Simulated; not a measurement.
Results of a calculation; reference values are marked as such.
How relativity changes the ionisation of the actinium ion Ac2+ ([Rn] 7s1) to Ac3+ ([Rn]). Spin-unpolarised spherical Kohn-Sham, PBEsol, point nucleus unless stated (finite: rms radius 5.6697 fm), a radial shooting solver on a logarithmic mesh with Libxc functionals. A level marked "c x" has the speed of light scaled by that factor.

| level | E(Ac2+) (hartree) | E(Ac3+) (hartree) | IE (eV) | HOMO | <r> HOMO (bohr) |
|---|---|---|---|---|---|
| non-rel. | -23720.4443 | -23719.8624 | 15.834 | 7s | 4.041 |
| scalar-rel. | -25696.8149 | -25696.1734 | 17.455 | 7s | 3.683 |
| scalar-rel., finite nucleus | -25684.4266 | -25683.7855 | 17.443 | 7s | 3.685 |
| Dirac | -25778.9650 | -25778.3247 | 17.425 | 7s1/2 | 3.691 |
| Dirac, finite nucleus | -25766.3613 | -25765.7214 | 17.414 | 7s1/2 | 3.693 |
| Dirac, c x 1.25 | -24917.1649 | -24916.5500 | 16.732 | 7s1/2 | 3.832 |
| Dirac, c x 1.5 | -24514.0978 | -24513.4943 | 16.422 | 7s1/2 | 3.901 |
| Dirac, c x 10 | -23736.7512 | -23736.1689 | 15.846 | 7s1/2 | 4.038 |

NIST Atomic Spectra Database: 17.44 eV (semi-empirical). The relativistic part of the total energy of Ac2+ is -2046 hartree (Dirac, finite nucleus), 8.6 % of the non-relativistic value. Spin polarisation and multiplet splitting of open shells are left out at every level.

Beside tabulated values, note that relativity, absent from the non-relativistic runs, is large for the heavy elements, and spin-unpolarised runs miss the spin-polarisation part of the exchange energy of open shells, and scalar-relativistic runs lack spin-orbit coupling.

Timing: 16 timed runs behind this took 0.12 to 0.2 s of wall time each (median 0.17 s), on one thread (processor not recorded).
